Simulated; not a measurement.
Species: Kr3+. Configuration: [Ar] 3d10 4s2 4p3.

Calculated with a radial shooting solver on a logarithmic mesh with Libxc functionals: Dirac Kohn-Sham, PBE, spin-unpolarised, spherical densities, point nucleus; open shells fill j = l - 1/2 first.

Energy parts (Ry):
total: -5575.39758
kinetic: 5725.99581
electron-nucleus: -13376.24778
Hartree: 2265.58957
exchange-correlation: -190.73519

Orbitals (lengths in bohr, moments of r in powers of bohr; r(max) is where P^2 peaks):
orbital  occ.  eigenvalue (Ry)   <1/r>     <r^2>   r(max)  small-component weight
1s1/2       2        -1043.287   36.77  0.002318  0.02707                1.71e-02
2s1/2       2        -139.9566   8.229   0.03964   0.1543                3.39e-03
2p1/2       2        -126.7681   8.197   0.03039   0.1211                3.39e-03
2p3/2       4        -122.8108   7.912   0.03182   0.1244                3.30e-03
3s1/2       2        -22.35006   2.715    0.3228   0.4670                8.31e-04
3p1/2       2        -17.69120   2.601    0.3324   0.4573                7.79e-04
3p3/2       4        -17.10836   2.532    0.3454   0.4661                7.57e-04
3d3/2       4         -8.98861   2.288    0.3738   0.4094                6.39e-04
3d5/2       6         -8.89240   2.270    0.3789   0.4121                6.32e-04
4s1/2       2         -4.33522  0.9122     2.431    1.301                1.53e-04
4p1/2       2         -3.22119  0.8017     3.090    1.435                1.23e-04
4p3/2       1         -3.15571  0.7867     3.190    1.459                1.19e-04

The highest occupied level is 4p3/2 at -42.936 eV. For comparison, the ionisation energy in NIST's Atomic Spectra Database is 50.9 eV (measured). In exact Kohn-Sham theory the highest level is minus the ionisation energy, but local and semilocal functionals leave it too shallow, through self-interaction and a potential that decays too fast; potentials with the right tail come closer. The density falls to 0.001 e/bohr^3 at r = 3.26 bohr.

Beside tabulated values, note that spin-unpolarised runs miss the spin-polarisation part of the exchange energy of open shells.

Run time: the run behind this took 0.1 s on one thread (processor not recorded).
